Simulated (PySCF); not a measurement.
Compounds:
1. `C#C[Si@@H](C)[SiH]([SiH3])[SiH3]`, C3H12Si4
2. SMILES Cc1nn(C2CC2)cp1, C6H9N2P
3. SMILES [P@@H]1(=O)C[C@H]1C(F)(F)F, C3H4F3OP
4. `InChI=1S/C4H7N/c1-2-3-4-5/h1H,3-5H2`
5. SMILES N[C@H]1[C@H]2C[C@@H]12, C4H7N
6. `C1C=CCN1`, C4H7N

Relativity neglected, in vacuum, equivalent nuclei averaged, single conformer. GFN2-xTB structure; σ from GIAO-PBE0/pcSseg-1; PySCF.

Shifts are taken against calculated references (same method and geometry level): $^{1}$H, $^{13}$C against TMS. Shifts are as computed. Against solution values, carbons near 30 ppm lie about +3 ppm off and those near 130 ppm about +5 ppm. Of 1211 compounds with measured shifts, 218 miss one by over three times the rms of a fit or turn the order of signals round; such compounds aren't used in these exercises. OH and NH positions are gas-phase values without hydrogen bonding to other molecules.

(1) Which show a $^{1}$H signal below 0.7 ppm from a carbon-bound hydrogen?

(2) Which show a $^{13}$C signal between 100 and 160 ppm?

(3) Which show a $^{1}$H signal between 6.5 and 9 ppm from a carbon-bound hydrogen?

(4) Which give exactly 2 $^{13}$C signals?

## Answers

(1) 1 (0.44: hydrogen on a methyl carbon bonded to Si).

(2) 1 (106.1: terminal alkyne carbon); 2 (154.8: aromatic CH next to a ring nitrogen); 3 (133.8: CF3 carbon); 6 (138.2: alkene CH).

(3) 2 (8.02: hydrogen on an aromatic CH next to a ring nitrogen).

(4) 6 (δ 138.2, 59.5).

Run times: 6 timed runs behind this (PBE0/pcSseg-1 NMR shielding; inputs of 12 to 19 atoms) needed 7.4 to 94 s of wall time each (median 15 s), on one thread of Arm Neoverse V1 or Arm Neoverse V2 (where recorded). Some hosts were shared with other jobs.
